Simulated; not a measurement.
Relaxation of [Ni(dmso-O)(H2O)5]2+ (C2H16NiO6S²⁺) with RKS PBE-D4/def2-SVP.

```sh
$ dft run in.yaml --threads 4 --pin off --events-out ev --progress --plain --max-ram 9574MiB
```

```yaml
crystal:
  periodic: [false, false, false]
  atoms:
    - {symbol: Ni, position_ang: [-0.274051, 0.098040, -1.207390]}
    - {symbol: O, position_ang: [-0.396734, 0.230836, 0.793068]}
    - {symbol: S, position_ang: [0.476770, -0.697992, 1.744358]}
    - {symbol: C, position_ang: [-0.553323, -0.865748, 3.220899]}
    - {symbol: C, position_ang: [1.789573, 0.381938, 2.368229]}
    - {symbol: H, position_ang: [0.035164, -1.405824, 3.989865]}
    - {symbol: H, position_ang: [-0.850814, 0.140018, 3.575899]}
    - {symbol: H, position_ang: [-1.436429, -1.468629, 2.937456]}
    - {symbol: H, position_ang: [1.342825, 1.290830, 2.816536]}
    - {symbol: H, position_ang: [2.424723, 0.624301, 1.496149]}
    - {symbol: H, position_ang: [2.381369, -0.182372, 3.117187]}
    - {symbol: O, position_ang: [-0.443017, 0.105992, -3.290571]}
    - {symbol: H, position_ang: [-0.254119, -0.744445, -3.736998]}
    - {symbol: H, position_ang: [-0.203013, 0.804711, -3.930921]}
    - {symbol: O, position_ang: [1.783602, 0.472990, -1.150015]}
    - {symbol: H, position_ang: [1.911762, 1.445456, -1.165168]}
    - {symbol: H, position_ang: [2.422271, 0.117354, -1.801557]}
    - {symbol: O, position_ang: [-2.294777, -0.378052, -1.205603]}
    - {symbol: H, position_ang: [-2.865884, -0.146423, -1.966302]}
    - {symbol: H, position_ang: [-2.811736, -0.181539, -0.398230]}
    - {symbol: O, position_ang: [-0.382986, 2.171302, -0.966894]}
    - {symbol: H, position_ang: [-0.545330, 2.264872, -0.001735]}
    - {symbol: H, position_ang: [-0.968765, 2.817561, -1.411028]}
    - {symbol: O, position_ang: [-0.041820, -1.953981, -1.457480]}
    - {symbol: H, position_ang: [-0.889995, -2.427662, -1.328101]}
    - {symbol: H, position_ang: [0.644734, -2.513523, -1.041645]}
basis:
  gaussian: {orbitals: def2-SVP}
total_charge: 2
hamiltonian: {xc: pbe, dispersion: d4}
scf: {lower_state_search: "off"}
output: {orbitals: {seedname: orbitals}}
relax: {f_tol: 0.03, max_steps: 70}
```

It took 3.1 min on 4 threads of Arm Neoverse V1 on a shared host.

Positions (Å) and forces (eV/Å) at steps 1, 2, 3, 4, 5, 6, 7, 8, 9, 10, 11 of 44:

```xyz
26
step=1 energy=-66435.0176 eV
Ni   -0.274    0.098   -1.207   -0.124    0.028    0.279
O    -0.397    0.231    0.793   -0.205    0.208   -1.309
S     0.477   -0.698    1.744    0.441   -0.309    0.134
C    -0.553   -0.866    3.221   -0.177    0.060   -0.125
C     1.790    0.382    2.368   -0.015    0.051   -0.080
H     0.035   -1.406    3.990    0.059   -0.005   -0.042
H    -0.851    0.140    3.576    0.001   -0.006    0.009
H    -1.436   -1.469    2.937   -0.009   -0.007    0.014
H     1.343    1.291    2.817    0.003   -0.007    0.001
H     2.425    0.624    1.496   -0.005   -0.008   -0.017
H     2.381   -0.182    3.117   -0.019   -0.031   -0.002
O    -0.443    0.106   -3.291   -0.081   -0.052    0.815
H    -0.254   -0.744   -3.737    0.051   -0.114    0.125
H    -0.203    0.805   -3.931    0.083    0.128    0.126
O     1.784    0.473   -1.150    0.444    0.104    0.080
H     1.912    1.445   -1.165    0.022   -0.011   -0.041
H     2.422    0.117   -1.802    0.058    0.032    0.027
O    -2.295   -0.378   -1.206   -0.419   -0.172    0.053
H    -2.866   -0.146   -1.966   -0.065    0.003    0.049
H    -2.812   -0.182   -0.398   -0.085    0.004   -0.080
O    -0.383    2.171   -0.967    0.037    0.514    0.105
H    -0.545    2.265   -0.002   -0.037    0.106   -0.138
H    -0.969    2.818   -1.411   -0.011    0.073    0.069
O    -0.042   -1.954   -1.457    0.056   -0.436   -0.007
H    -0.890   -2.428   -1.328    0.019   -0.046   -0.001
H     0.645   -2.514   -1.042   -0.023   -0.109   -0.046
26
step=2 energy=-66435.2867 eV
Ni   -0.303    0.111   -1.171   -0.213    0.132    0.305
O    -0.413    0.261    0.762   -0.172    0.113   -1.089
S     0.487   -0.690    1.673    0.222   -0.165    0.149
C    -0.548   -0.883    3.143    0.023   -0.001   -0.015
C     1.799    0.390    2.293   -0.009   -0.009    0.021
H     0.054   -1.431    3.896   -0.012    0.000    0.009
H    -0.849    0.115    3.517    0.015   -0.010   -0.014
H    -1.429   -1.488    2.857    0.017   -0.005   -0.023
H     1.354    1.289    2.762    0.004   -0.016   -0.007
H     2.422    0.646    1.416   -0.033   -0.012   -0.006
H     2.399   -0.187    3.027   -0.004    0.000    0.001
O    -0.458    0.093   -3.183    0.338   -0.055    0.142
H    -0.149   -0.763   -3.570   -0.157    0.164    0.250
H    -0.085    0.786   -3.781   -0.141   -0.148    0.346
O     1.787    0.513   -1.078    0.447    0.147   -0.229
H     1.908    1.484   -1.203   -0.021   -0.264    0.049
H     2.469    0.088   -1.650   -0.161    0.199    0.198
O    -2.354   -0.400   -1.170   -0.210   -0.123    0.001
H    -2.922   -0.219   -1.948    0.014    0.013    0.085
H    -2.897   -0.189   -0.383   -0.027    0.003   -0.073
O    -0.384    2.235   -0.965    0.025    0.347   -0.008
H    -0.570    2.364   -0.010    0.000    0.060   -0.124
H    -0.928    2.900   -1.438    0.022   -0.014    0.083
O    -0.081   -1.983   -1.422    0.164   -0.366    0.018
H    -0.926   -2.465   -1.303    0.007    0.000    0.002
H     0.617   -2.576   -1.070   -0.136    0.009   -0.074
26
step=3 energy=-66435.4483 eV
Ni   -0.323    0.118   -1.135   -0.122    0.025    0.052
O    -0.422    0.262    0.693   -0.128    0.202    0.012
S     0.495   -0.689    1.602    0.194   -0.198    0.263
C    -0.536   -0.898    3.072   -0.040   -0.021   -0.049
C     1.789    0.396    2.250    0.004    0.034   -0.064
H     0.067   -1.443    3.829    0.005    0.002   -0.029
H    -0.843    0.096    3.450   -0.002   -0.011   -0.016
H    -1.410   -1.510    2.781   -0.002   -0.002    0.002
H     1.332    1.284    2.729    0.001   -0.011   -0.004
H     2.409    0.668    1.376    0.012    0.005    0.029
H     2.391   -0.185    2.979   -0.015   -0.006   -0.018
O    -0.466    0.080   -3.045    0.402    0.099   -0.590
H    -0.195   -0.804   -3.397   -0.123    0.090    0.180
H     0.005    0.737   -3.617   -0.243   -0.203    0.319
O     1.811    0.551   -1.052    0.126    0.127   -0.118
H     1.913    1.529   -1.112   -0.056   -0.185   -0.027
H     2.524    0.178   -1.617   -0.125    0.092    0.123
O    -2.393   -0.448   -1.144    0.033   -0.078   -0.006
H    -2.946   -0.250   -1.928    0.020    0.022    0.021
H    -2.948   -0.219   -0.371    0.000    0.005    0.003
O    -0.351    2.315   -1.005    0.088    0.077    0.026
H    -0.509    2.481   -0.051   -0.027    0.046   -0.081
H    -0.901    2.974   -1.476    0.008    0.007    0.022
O    -0.106   -2.042   -1.409    0.081   -0.193   -0.005
H    -0.963   -2.506   -1.309    0.004    0.024    0.021
H     0.573   -2.677   -1.095   -0.094    0.050   -0.066
26
step=4 energy=-66435.4836 eV
Ni   -0.334    0.129   -1.114    0.013   -0.024    0.042
O    -0.412    0.282    0.709   -0.138    0.144    0.074
S     0.509   -0.681    1.608    0.089   -0.114    0.072
C    -0.544   -0.931    3.056    0.044    0.020   -0.009
C     1.795    0.405    2.269   -0.042   -0.008    0.023
H     0.055   -1.481    3.810   -0.010   -0.003    0.002
H    -0.870    0.054    3.444   -0.003   -0.013   -0.005
H    -1.406   -1.548    2.740    0.020    0.003   -0.016
H     1.331    1.285    2.756    0.004   -0.002   -0.007
H     2.419    0.691    1.403   -0.020    0.013   -0.008
H     2.395   -0.183    2.993   -0.002   -0.002    0.001
O    -0.456    0.072   -3.021    0.240    0.076   -0.447
H    -0.229   -0.832   -3.346   -0.083    0.040    0.152
H     0.058    0.697   -3.585   -0.178   -0.129    0.182
O     1.790    0.617   -1.048    0.014    0.293   -0.202
H     1.841    1.590   -1.229   -0.090   -0.371    0.152
H     2.524    0.214   -1.561   -0.118    0.049    0.068
O    -2.386   -0.492   -1.115    0.135    0.001   -0.005
H    -2.941   -0.252   -1.887    0.036    0.002    0.017
H    -2.933   -0.282   -0.331    0.015    0.022    0.016
O    -0.291    2.372   -1.029   -0.074    0.157    0.032
H    -0.520    2.569   -0.094    0.062    0.028   -0.181
H    -0.786    3.035   -1.558    0.069   -0.072    0.111
O    -0.146   -2.076   -1.429    0.037   -0.267    0.055
H    -1.006   -2.518   -1.252    0.159    0.072   -0.051
H     0.544   -2.735   -1.190   -0.178    0.088   -0.066
26
step=5 energy=-66435.5504 eV
Ni   -0.345    0.133   -1.092    0.131   -0.094    0.014
O    -0.409    0.307    0.730   -0.081    0.088    0.081
S     0.524   -0.667    1.618   -0.038   -0.037   -0.083
C    -0.547   -0.967    3.043    0.077    0.047    0.005
C     1.786    0.433    2.299   -0.076   -0.020    0.065
H     0.053   -1.519    3.794   -0.018   -0.009    0.026
H    -0.901    0.003    3.445    0.005   -0.032   -0.007
H    -1.391   -1.597    2.700    0.051    0.020   -0.013
H     1.305    1.295    2.801    0.008   -0.007   -0.004
H     2.408    0.747    1.440   -0.029   -0.012   -0.004
H     2.393   -0.159    3.013    0.017    0.013    0.009
O    -0.455    0.039   -3.004    0.078   -0.030   -0.268
H    -0.295   -0.898   -3.283   -0.006    0.120    0.172
H     0.109    0.610   -3.572   -0.129   -0.102    0.084
O     1.731    0.661   -1.041   -0.083    0.515   -0.183
H     1.724    1.650   -1.189   -0.152   -0.652    0.140
H     2.473    0.308   -1.581   -0.189    0.011    0.077
O    -2.347   -0.540   -1.063    0.236    0.149   -0.055
H    -2.903   -0.271   -1.827    0.058   -0.008    0.026
H    -2.878   -0.315   -0.271    0.052    0.029    0.034
O    -0.209    2.454   -1.079   -0.245    0.443    0.160
H    -0.416    2.721   -0.150    0.081   -0.059   -0.418
H    -0.664    3.130   -1.637    0.189   -0.202    0.239
O    -0.182   -2.146   -1.479    0.102   -0.514    0.069
H    -1.058   -2.561   -1.295    0.378    0.080   -0.068
H     0.494   -2.850   -1.319   -0.418    0.263   -0.098
26
step=6 energy=-66435.7197 eV
Ni   -0.345    0.132   -1.073    0.161   -0.218    0.008
O    -0.406    0.330    0.749   -0.055    0.018    0.143
S     0.532   -0.657    1.624   -0.100    0.042   -0.089
C    -0.545   -0.992    3.038    0.037    0.041   -0.027
C     1.775    0.451    2.328   -0.059   -0.017    0.040
H     0.055   -1.548    3.786   -0.011   -0.009    0.027
H    -0.918   -0.033    3.451    0.018   -0.052   -0.016
H    -1.374   -1.630    2.673    0.066    0.040    0.017
H     1.280    1.298    2.843    0.011   -0.023   -0.013
H     2.393    0.788    1.475   -0.028   -0.014    0.034
H     2.390   -0.145    3.033    0.019    0.021    0.009
O    -0.458   -0.007   -2.988    0.013   -0.179   -0.159
H    -0.314   -0.967   -3.213    0.033    0.210    0.192
H     0.119    0.533   -3.570   -0.100   -0.106    0.008
O     1.624    0.673   -1.024   -0.060    0.504   -0.199
H     1.555    1.665   -1.170   -0.177   -0.511    0.148
H     2.364    0.355   -1.591   -0.281   -0.051    0.083
O    -2.263   -0.538   -1.022    0.189    0.268   -0.061
H    -2.820   -0.246   -1.779    0.078   -0.027    0.006
H    -2.775   -0.292   -0.223    0.097    0.017    0.048
O    -0.156    2.567   -1.113   -0.316    0.639    0.223
H    -0.364    2.879   -0.195    0.123   -0.140   -0.526
H    -0.560    3.258   -1.694    0.266   -0.266    0.279
O    -0.186   -2.249   -1.548    0.247   -0.636    0.021
H    -1.070   -2.636   -1.343    0.437    0.011   -0.093
H     0.469   -2.991   -1.453   -0.610    0.436   -0.104
26
step=7 energy=-66435.8966 eV
Ni   -0.342    0.114   -1.056    0.142   -0.215   -0.026
O    -0.408    0.341    0.769   -0.049   -0.025    0.148
S     0.535   -0.651    1.637   -0.096    0.071   -0.045
C    -0.543   -1.010    3.044    0.008    0.034   -0.051
C     1.764    0.461    2.356   -0.042   -0.009    0.015
H     0.056   -1.568    3.791   -0.002   -0.006    0.023
H    -0.929   -0.058    3.463    0.023   -0.058   -0.017
H    -1.363   -1.653    2.666    0.064    0.047    0.036
H     1.260    1.299    2.877    0.011   -0.029   -0.016
H     2.382    0.813    1.508   -0.026   -0.009    0.045
H     2.385   -0.135    3.056    0.011    0.018    0.010
O    -0.464   -0.069   -2.970    0.014   -0.224   -0.071
H    -0.304   -1.039   -3.146    0.020    0.177    0.188
H     0.100    0.459   -3.574   -0.072   -0.095   -0.028
O     1.526    0.691   -1.017    0.192    0.427   -0.202
H     1.408    1.682   -1.161   -0.183   -0.260    0.141
H     2.254    0.395   -1.610   -0.298   -0.065    0.091
O    -2.192   -0.513   -0.992   -0.108    0.216   -0.045
H    -2.747   -0.207   -1.745    0.089   -0.054   -0.003
H    -2.687   -0.249   -0.185    0.116   -0.004    0.045
O    -0.122    2.684   -1.137   -0.295    0.690    0.134
H    -0.339    3.019   -0.231    0.142   -0.163   -0.480
H    -0.447    3.406   -1.734    0.291   -0.380    0.326
O    -0.177   -2.360   -1.627    0.279   -0.555   -0.031
H    -1.061   -2.725   -1.393    0.392   -0.037   -0.121
H     0.454   -3.129   -1.591   -0.624    0.508   -0.066
26
step=8 energy=-66436.0417 eV
Ni   -0.337    0.075   -1.039   -0.017   -0.027    0.011
O    -0.421    0.336    0.796    0.001   -0.040   -0.042
S     0.531   -0.650    1.659   -0.038    0.052    0.019
C    -0.537   -1.017    3.070   -0.004    0.008   -0.051
C     1.751    0.468    2.384   -0.015    0.003   -0.017
H     0.065   -1.574    3.816    0.008    0.001    0.012
H    -0.929   -0.070    3.489    0.013   -0.028    0.002
H    -1.353   -1.664    2.692    0.025    0.022    0.032
H     1.240    1.301    2.905   -0.002   -0.016   -0.001
H     2.368    0.828    1.539   -0.013    0.002    0.024
H     2.379   -0.121    3.083   -0.007    0.003    0.009
O    -0.479   -0.163   -2.953    0.041   -0.036    0.024
H    -0.276   -1.135   -3.074    0.000   -0.001    0.161
H     0.044    0.360   -3.594   -0.037   -0.057   -0.036
O     1.460    0.725   -1.017    0.395    0.067   -0.133
H     1.285    1.711   -1.133   -0.188    0.077    0.027
H     2.155    0.458   -1.660   -0.235   -0.003    0.116
O    -2.167   -0.482   -0.969   -0.305    0.064    0.026
H    -2.716   -0.177   -1.728    0.085   -0.049    0.004
H    -2.643   -0.189   -0.159    0.111   -0.030   -0.011
O    -0.083    2.781   -1.148   -0.127    0.527   -0.158
H    -0.302    3.125   -0.254    0.051   -0.046   -0.114
H    -0.307    3.538   -1.746    0.231   -0.401    0.283
O    -0.157   -2.437   -1.724    0.104   -0.177   -0.069
H    -1.033   -2.825   -1.518    0.107   -0.052   -0.056
H     0.462   -3.201   -1.716   -0.185    0.140   -0.062
26
step=9 energy=-66436.1392 eV
Ni   -0.349    0.067   -1.018   -0.034    0.075   -0.048
O    -0.439    0.343    0.813    0.023   -0.029   -0.055
S     0.522   -0.639    1.672   -0.001    0.032    0.028
C    -0.534   -1.019    3.085   -0.005    0.000   -0.029
C     1.736    0.482    2.400   -0.001    0.005   -0.017
H     0.075   -1.574    3.827    0.012    0.003    0.001
H    -0.929   -0.076    3.511    0.002   -0.002    0.012
H    -1.348   -1.669    2.713    0.001    0.000    0.013
H     1.220    1.309    2.923   -0.008   -0.001    0.008
H     2.353    0.849    1.559   -0.010    0.006    0.002
H     2.367   -0.107    3.097   -0.012   -0.001    0.007
O    -0.492   -0.229   -2.923    0.048    0.103    0.083
H    -0.273   -1.207   -2.984    0.003   -0.129    0.100
H     0.009    0.271   -3.600   -0.040   -0.080    0.026
O     1.436    0.775   -1.007    0.141   -0.161   -0.083
H     1.211    1.757   -1.121   -0.139    0.155    0.014
H     2.099    0.519   -1.686   -0.148    0.037    0.091
O    -2.187   -0.482   -0.938   -0.084    0.023    0.039
H    -2.729   -0.187   -1.705    0.047   -0.029    0.016
H    -2.648   -0.165   -0.129    0.065   -0.028   -0.043
O    -0.022    2.871   -1.146   -0.033    0.388   -0.292
H    -0.262    3.230   -0.268    0.022    0.015    0.062
H    -0.145    3.641   -1.754    0.144   -0.354    0.233
O    -0.140   -2.528   -1.813    0.013   -0.035   -0.073
H    -1.005   -2.943   -1.622   -0.019   -0.025   -0.036
H     0.474   -3.288   -1.884    0.013    0.032   -0.059
26
step=10 energy=-66436.2156 eV
Ni   -0.368    0.080   -1.000   -0.096   -0.001    0.137
O    -0.456    0.360    0.823   -0.002    0.016    0.099
S     0.514   -0.619    1.675   -0.009    0.003   -0.013
C    -0.533   -1.017    3.090    0.016    0.013    0.009
C     1.722    0.504    2.407   -0.010    0.001    0.009
H     0.088   -1.571    3.823    0.003    0.003   -0.004
H    -0.931   -0.081    3.526   -0.005    0.006    0.010
H    -1.344   -1.672    2.722   -0.003   -0.007   -0.007
H     1.201    1.324    2.937   -0.003    0.010    0.007
H     2.338    0.880    1.569   -0.008    0.005   -0.001
H     2.353   -0.087    3.102   -0.004    0.009    0.002
O    -0.498   -0.281   -2.862    0.026    0.114   -0.213
H    -0.303   -1.277   -2.864    0.045   -0.161    0.013
H     0.002    0.173   -3.573   -0.057   -0.092    0.078
O     1.377    0.803   -0.992    0.219   -0.031   -0.059
H     1.117    1.791   -1.094   -0.003    0.141    0.000
H     2.006    0.560   -1.703   -0.041    0.061    0.036
O    -2.178   -0.497   -0.911   -0.140   -0.056    0.021
H    -2.718   -0.222   -1.685   -0.013   -0.007    0.024
H    -2.631   -0.168   -0.104   -0.016   -0.010   -0.011
O     0.045    2.961   -1.134   -0.013    0.312   -0.144
H    -0.177    3.365   -0.270    0.035   -0.020   -0.015
H     0.015    3.718   -1.766    0.080   -0.252    0.163
O    -0.147   -2.608   -1.902    0.008   -0.361   -0.079
H    -0.994   -3.083   -1.758    0.090    0.083   -0.036
H     0.497   -3.337   -2.055   -0.101    0.220   -0.026
26
step=11 energy=-66436.2697 eV
Ni   -0.399    0.092   -0.973    0.164   -0.022   -0.188
O    -0.478    0.384    0.857    0.000    0.004   -0.077
S     0.504   -0.596    1.694   -0.032    0.032   -0.032
C    -0.532   -1.010    3.111    0.018   -0.005    0.021
C     1.709    0.530    2.426    0.001    0.000    0.008
H     0.097   -1.565    3.836   -0.007    0.002    0.001
H    -0.936   -0.081    3.557    0.000    0.001    0.003
H    -1.341   -1.669    2.741   -0.002   -0.004    0.000
H     1.187    1.345    2.961   -0.006    0.006    0.004
H     2.319    0.911    1.586   -0.005    0.007    0.000
H     2.345   -0.063    3.115    0.001    0.012    0.000
O    -0.514   -0.342   -2.857   -0.041    0.005    0.327
H    -0.321   -1.350   -2.820    0.009    0.011   -0.033
H    -0.018    0.083   -3.585    0.011   -0.023    0.029
O     1.369    0.850   -0.981   -0.273   -0.101    0.044
H     1.094    1.844   -1.066    0.055    0.006   -0.029
H     1.978    0.622   -1.714   -0.020    0.042   -0.007
O    -2.212   -0.526   -0.875    0.146    0.001    0.002
H    -2.754   -0.266   -1.652   -0.025    0.003    0.016
H    -2.664   -0.193   -0.071   -0.054    0.008    0.004
O     0.118    3.044   -1.122   -0.027    0.135    0.079
H    -0.087    3.482   -0.269    0.039   -0.035   -0.068
H     0.155    3.778   -1.770    0.048   -0.045    0.001
O    -0.151   -2.701   -2.010    0.057   -0.330   -0.071
H    -0.979   -3.211   -1.876    0.056    0.074   -0.041
H     0.510   -3.394   -2.241   -0.111    0.213    0.008
```

The restricted singlet is unstable towards broken spin symmetry in Hartree–Fock (as tested in another run); at PBE-D4/def2-SVP this wasn't settled. In the singlet geometry the species has come apart into loosely held pieces. At PBE-D4/def2-SVP a triplet of charge 2 lies 0.38 eV below the restricted singlet, each at its own geometry.
